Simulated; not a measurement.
A set of 12 reactions (redistribution), with CCSD(T)/CBS values in kJ/mol:

```json
{"reaction": "`[F][Zn][GaH2]` + `C[SiH2]F` → `F[SiH2][GaH2]` + `[CH3][Zn][F]`", "ΔE": "70.3"}
{"reaction": "`[MgH2]` + `[NH2][Mg][N]([SiH3])[SiH3]` → `[MgH][N]([SiH3])[SiH3]` + `[NH2][MgH]`", "ΔE": "-3.8"}
{"reaction": "`C#[C][Ti]([Cl])([Cl])[Cl]` + `C[Se][SiH2]O` → `C[Se][Ti]([Cl])([Cl])[Cl]` + `C#C[SiH2]O`", "ΔE": "-68.0"}
{"reaction": "`C#C[Si](F)(F)C#C` + `F[SiH2]Cl` → `C#C[Si](F)(F)Cl` + `C#C[SiH2]F`", "ΔE": "4.5"}
{"reaction": "`Cl[CH2][GeH2][SeH]` + `FB(F)Cl` → `FB(Cl)[SeH]` + `[F][GeH2][CH2]Cl`", "ΔE": "83.7"}
{"reaction": "`[OH][SnH]([Cl])[Br]` + `C[SiH](F)[SiH2]F` → `[OH][SnH]([Cl])[SiH2]F` + `C[SiH](F)Br`", "ΔE": "-35.2"}
{"reaction": "`C=C[SiH2][SiH2]F` + `[SH][Zr]([SH])([Cl])[Cl]` → `C=C[SiH2][SiH2]S` + `[F][Zr]([SH])([Cl])[Cl]`", "ΔE": "-15.1"}
{"reaction": "`[CH3][InH][Cl]` + `N#C[SiH2]C#N` → `[CH3][In]([Cl])[C]#N` + `N#C[SiH3]`", "ΔE": "-17.3"}
{"reaction": "`C[S][Zn][Br]` + `[F][Sn][O][SiH3]` → `[F][Zn][Br]` + `C[S][Sn][O][SiH3]`", "ΔE": "32.3"}
{"reaction": "`[OH][SnH2][CH2][SiH3]` + `[F][GeH2][AlH2]` → `[OH][SnH2][AlH2]` + `[F][GeH2][CH2][SiH3]`", "ΔE": "-23.8"}
{"reaction": "`CC[SiH2][SnH3]` + `O[SiH2][SiH2]F` → `O[SiH2][SiH2][SnH3]` + `CC[SiH2]F`", "ΔE": "-27.9"}
{"reaction": "`NC[SiH2][GeH3]` + `C#C[SiH2][AlH2]` → `NC[SiH2][AlH2]` + `C#C[SiH2][GeH3]`", "ΔE": "4.2"}
```

Calculated with an electronic-structure code (gas phase, PBE0-D4/def2-TZVP geometries, no zero-point term in ΔE). CCSD(T)/CBS is the MP2 limit (def2-TZVPP, def2-QZVPP) plus CCSD(T) − MP2 in def2-TZVPP, frozen cores. This one scheme is used for every species. Functionals use def2-TZVPP. def2 core potentials past Kr. For Br, Ga, Ge, In, Mg, Se, Sn, Ti, Zr outer-core shells are correlated without core-valence functions, which leaves a few kJ/mol of doubt a bond. Scalar relativity is left out up to krypton. One conformer a species, not always the lowest.

Q: Give the mean, mean absolute and largest difference (level minus CCSD(T)/CBS, kJ/mol) for: r2SCAN-D4, PBE0-D4, ωB97X-V, ωB97M-V, PBE, r2SCAN, PBE0, HF/def2-TZVPP, SCS-MP2/def2-TZVPP, CCSD/def2-TZVPP, CCSD(T)/def2-TZVPP, HF/def2-QZVPP, HF/CBS(def2), MP2/CBS(def2). (Best estimate.)

A: The calculation gave: 
| level | mean | mean absolute | largest |
| --- | --- | --- | --- |
| r2SCAN-D4 | -0.5 | 3.1 | -9.9 |
| PBE0-D4 | 0.0 | 3.2 | -11.8 |
| ωB97X-V | 0.3 | 4.1 | -14.4 |
| ωB97M-V | 0.7 | 3.8 | -10.7 |
| PBE | -0.9 | 4.8 | -14.5 |
| r2SCAN | -0.5 | 3.3 | -9.3 |
| PBE0 | 0.3 | 3.5 | -10.2 |
| HF/def2-TZVPP | 5.3 | 7.7 | 21.1 |
| SCS-MP2/def2-TZVPP | -0.8 | 2.2 | -5.6 |
| CCSD/def2-TZVPP | 0.7 | 2.1 | 10.1 |
| CCSD(T)/def2-TZVPP | -0.6 | 1.6 | -4.8 |
| HF/def2-QZVPP | 5.1 | 7.2 | 20.3 |
| HF/CBS(def2) | 5.1 | 7.2 | 20.1 |
| MP2/CBS(def2) | -1.4 | 2.6 | -14.7 |

The largest T1 diagnostic in the set is 0.025, for `C[Se][Ti]([Cl])([Cl])[Cl]` (customary mark 0.02).

CCSD(T)/CBS is a level of theory with its own doubt, and the functionals carry their triple-zeta basis error, so these figures describe this set and don't rank the functionals.

Wall times of runs on species here (3 to 14 atoms): PBE0-D4/def2-TZVPP single point (48 runs), 0.41 to 23 s each on 2 to 4 threads, plus one NVIDIA H100 GPU for 3 of the runs; wB97X-V/def2-TZVPP single point (48 runs), 1.4 to 42 s each on 2 to 4 threads, plus one NVIDIA H100 GPU for 3 of the runs; wB97M-V/def2-TZVPP single point (48 runs), 1.3 to 42 s each on 2 to 4 threads, plus one NVIDIA H100 GPU for 3 of the runs; MP2/def2-QZVPP single point (34 runs), 3.3 to 53 s each on 2 to 4 threads, plus one NVIDIA H100 GPU for 4 of the runs; PBE0-D4/def2-TZVP relaxation (48 runs), 1.1 s to 2.6 min each on 2 to 4 threads, plus one NVIDIA H100 GPU for 6 of the runs; PBE0-D4/def2-TZVP vibrational analysis (35 runs), 3.1 s to 4.4 min each on 2 to 4 threads, plus one NVIDIA H100 GPU for 4 of the runs. They ran on various AMD EPYC, Arm Neoverse and Intel Xeon processors (where recorded). Some hosts and some GPUs were shared, so the times are rough. The program was a development build.
